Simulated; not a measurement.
`CO[CH2][ZnH]` + `BN` → `BNCOC` + `[ZnH2]`  (substitution at a C–Zn bond)

Isolated molecules relaxed with PBE0-D4/def2-TZVP; ΔE leaves out vibrations. CCSD(T)/CBS is the MP2 limit (def2-TZVPP, def2-QZVPP) plus CCSD(T) − MP2 in def2-TZVPP, frozen cores. This one scheme is used for every species. Functionals use def2-TZVPP. B3LYP here is the variant with VWN-RPA as its local correlation; programs differ in this. Scalar relativity is left out up to krypton. Each species was taken in one conformer, which may not be the lowest.

```json
{"level": "r2SCAN-D4", "ΔE (kJ/mol)": "12.0"}
{"level": "B3LYP-D4", "ΔE (kJ/mol)": "11.7"}
{"level": "ωB97X-V", "ΔE (kJ/mol)": "8.5"}
{"level": "r2SCAN", "ΔE (kJ/mol)": "12.8"}
{"level": "HF/def2-TZVPP", "ΔE (kJ/mol)": "-2.6"}
{"level": "MP2/def2-QZVPP", "ΔE (kJ/mol)": "19.9"}
{"level": "SCS-MP2/def2-QZVPP", "ΔE (kJ/mol)": "16.0"}
{"level": "CCSD/CBS(def2)", "ΔE (kJ/mol)": "15.1"}
```

What does CCSD(T)/CBS give? (Estimate.)

Computed: +16.2 kJ/mol. The listed levels differ from it by -4.2, -4.5, -7.7, -3.4, -18.8, 3.7, -0.2, -1.1 kJ/mol.

Largest T1 diagnostic among the species: 0.016.

In def2-TZVPP, CCSD(T) changes the Hartree–Fock value by +14.1 kJ/mol (the triples alone add +1.1 kJ/mol) and MP2 by +19.6 kJ/mol. The D4 term adds −3.1 kJ/mol with B3LYP and −1.8 kJ/mol with PBE0; it sums over pairs of atoms, weighted by their polarisabilities, and B3LYP, whose exchange is more repulsive, gets the larger term. From PBE to PBE0 (25 % exact exchange), in def2-TZVPP and without D4, ΔE moves by −4.4 kJ/mol.

Wall times of runs on species here (3 to 13 atoms): PBE0-D4/def2-TZVPP single point (4 runs), 0.65 to 3.1 s each; wB97X-V/def2-TZVPP single point (4 runs), 1.8 to 8.5 s each; PBE0-D4/def2-TZVP relaxation (4 runs), 3.3 to 35 s each; CCSD(T)/def2-TZVPP single point (2 runs), 2.1 s to 4 min each. They ran on 2 to 4 threads of Arm Neoverse V1 or Arm Neoverse V2 (where recorded). Some hosts were shared, so the times are rough. The program was a development build.
